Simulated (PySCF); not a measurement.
# Rn⁺ (radon, charge +1) across methods

[Xe] 4f14 5d10 6s1 6p6, 2S determinant (an excited configuration). All numbers are calculated (PySCF 2.14, the spin-free X2C one-electron Hamiltonian (Gaussian nucleus), in x2c-QZVPPall (16s10p9d6f1g, 142 functions)).

| method | E (hartree) | mean ε 6s α (eV) | mean ε 6p α (eV) | mean ε 6p β (eV) | Σ⟨r²⟩ (bohr²) | ⟨S²⟩ |
| --- | --- | --- | --- | --- | --- | --- |
| PBE0 | -23561.72 | -34.295 | -18.374 | -17.309 | 66.10 | 0.753 |
| PBE | -23562.10 | -31.914 | -16.969 | -16.377 | 66.08 | 0.751 |
| LDA | -23548.25 | -32.175 | -17.126 | -16.614 | 65.96 | 0.751 |
| r2SCAN | -23561.90 | -32.873 | -17.443 | -16.574 | 66.06 | 0.754 |

Estimate the same row for UHF.

E (hartree) = -23555.34971; mean ε 6s α (eV) = -40.388; mean ε 6p α (eV) = -21.652; mean ε 6p β (eV) = -18.881; Σ⟨r²⟩ (bohr²) = 67.09; ⟨S²⟩ = 0.765.

Spin-orbit coupling, which splits the p, d and f shells strongly at this Z, is absent.
